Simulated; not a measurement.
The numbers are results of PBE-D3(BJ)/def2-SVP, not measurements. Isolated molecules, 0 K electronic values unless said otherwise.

Reference species: cubic cage (HSiO1.5)7(methylSiO1.5) (neutral, multiplicity 1).

dipole moment: 1.25 D
HOMO–LUMO gap: 6.83 eV
HOMO: -7.09 eV

Changed species: cubic cage (HSiO1.5)7(isopropylSiO1.5) (Y = isopropyl; the reference has Y = methyl).

Task: What does the change do to the dipole moment, HOMO–LUMO gap and HOMO?

Result: the dipole moment drops by 0.10 D, to 1.15 D; the HOMO–LUMO gap drops by 0.02 eV, to 6.81 eV; the HOMO stays essentially unchanged.
